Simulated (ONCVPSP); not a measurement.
## Logarithmic derivatives: Dy (Z = 66), ONCV

Dy (Z = 66), optimised norm-conserving Vanderbilt (ONCV), made with ONCVPSP 4.0.1 (PBE, scalar-relativistic). Core [Kr] 4d10 4f9, reference 5s2 5p6 5d1 6s2. Waves: 5s+6s: rc 2.15 bohr, ncon 4, nbas 7, qcut 7.9 1/bohr, 2 projectors; 5p: rc 1.90 bohr, ncon 3, nbas 7, qcut 8.6 1/bohr, 2 projectors, debl 1.2 Ha; 5d: rc 2.70 bohr, ncon 5, nbas 10, qcut 7.9 1/bohr, 3 projectors, debl 3.9 Ha. Local part: polynomial inside 1.35 bohr (lpopt 5, dvloc0 3 Ha). Core correction: none.

The phase is arctan(r·R′/R) of the radial function R(r), unwrapped; energies in Ha, scanned from -3 to 5 Ha. A pole is an energy at which the radial function vanishes at the test radius. The pseudo phase is shifted by a multiple of π to meet the all-electron one at the reference energy, and phase errors are pseudo minus all-electron; the curves can meet again beyond the range given. Levels narrower than the energy grid can be missing from the lists of poles.

```json
{"channel": "s", "radius (bohr)": "2.18", "reference energy (Ha)": "-0.16", "poles, all-electron": "-1.73, 3.72", "poles, pseudo": "-1.73, 3.68", "unbroken range about the reference energy with phases within 0.05 rad": "the whole range", "phase error 1 Ha above the reference energy (rad)": "-0.001"}
{"channel": "p", "radius (bohr)": "1.93", "reference energy (Ha)": "-1.05", "poles, all-electron": "-0.22", "poles, pseudo": "-0.22", "unbroken range about the reference energy with phases within 0.05 rad": "the whole range", "phase error 1 Ha above the reference energy (rad)": "+0.000"}
{"channel": "d", "radius (bohr)": "2.75", "reference energy (Ha)": "-0.08", "poles, all-electron": "0.36, 3.49", "poles, pseudo": "0.36, 3.49", "unbroken range about the reference energy with phases within 0.05 rad": "the whole range", "phase error 1 Ha above the reference energy (rad)": "-0.002"}
```

Phases in the s channel:

| E (Ha) | all-electron | pseudo |
| --- | --- | --- |
| -2.98 | 1.211 | 1.211 |
| -2.54 | 1.008 | 1.008 |
| -2.10 | -0.840 | -0.840 |
| -1.66 | -1.614 | -1.614 |
| -1.22 | -1.768 | -1.768 |
| -0.78 | -1.886 | -1.886 |
| -0.34 | -2.049 | -2.049 |
| 0.10 | -2.388 | -2.388 |
| 0.54 | -3.222 | -3.222 |
| 0.98 | -4.031 | -4.031 |
| 1.42 | -4.350 | -4.351 |
| 1.86 | -4.494 | -4.495 |
| 2.30 | -4.576 | -4.577 |
| 2.74 | -4.630 | -4.632 |
| 3.18 | -4.671 | -4.673 |
| 3.62 | -4.705 | -4.708 |
| 4.06 | -4.736 | -4.741 |
| 4.50 | -4.767 | -4.776 |
| 4.94 | -4.801 | -4.820 |

Run time: the ONCVPSP run behind this took 4 s on one thread (processor not recorded).
